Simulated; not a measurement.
Species: Db3+. Configuration: [Rn] 5f14 6d2 (the NIST ground configuration). All-electron calculation, Dirac Kohn-Sham, PBEsol, spin-unpolarised, spherical densities, finite nucleus; open shells fill j = l - 1/2 first; Fermi nuclear charge, rms radius 5.96 fm (estimated from 0.836 A^(1/3) + 0.57 fm). Program: a radial shooting solver on a logarithmic mesh with Libxc functionals.

Normalised radial functions P(r) = r R(r) (large component), r in bohr:

r,5f5/2,6d3/2
0.00102,0.0000,0.0001
0.001383,0.0000,0.0001
0.001874,0.0000,0.0002
0.00254,0.0000,0.0004
0.003443,0.0000,0.0007
0.004666,0.0000,0.0014
0.006323,0.0001,0.0029
0.00857,0.0003,0.0057
0.01161,0.0007,0.0112
0.01574,0.0020,0.0217
0.02133,0.0054,0.0404
0.02891,0.0143,0.0709
0.03918,0.0359,0.1136
0.0531,0.0839,0.1585
0.07255,0.1814,0.1758
0.09832,0.3373,0.1185
0.1333,0.5261,-0.0324
0.1806,0.6385,-0.2021
0.2448,0.5014,-0.2191
0.3317,0.0214,0.0126
0.4496,-0.6381,0.3073
0.6093,-1.0997,0.3165
0.8257,-1.1202,-0.0515
1.119,-0.8172,-0.5186
1.517,-0.4538,-0.7778
2.055,-0.1914,-0.7325
2.786,-0.0576,-0.4819
3.775,-0.0110,-0.2141
5.117,-0.0011,-0.0571
6.934,0.0000,-0.0076

5f5/2: eigenvalue -51.503 eV, 1 radial node at r = 0.335 bohr, <r> = 0.886 bohr, 90 % of the charge inside 1.38 bohr. 6d3/2: eigenvalue -28.029 eV, 3 radial nodes at r = 0.126, 0.328, 0.799 bohr, <r> = 2.01 bohr, 90 % of the charge inside 2.99 bohr.

The run behind this took 0.23 s of wall time on one thread (processor not recorded).
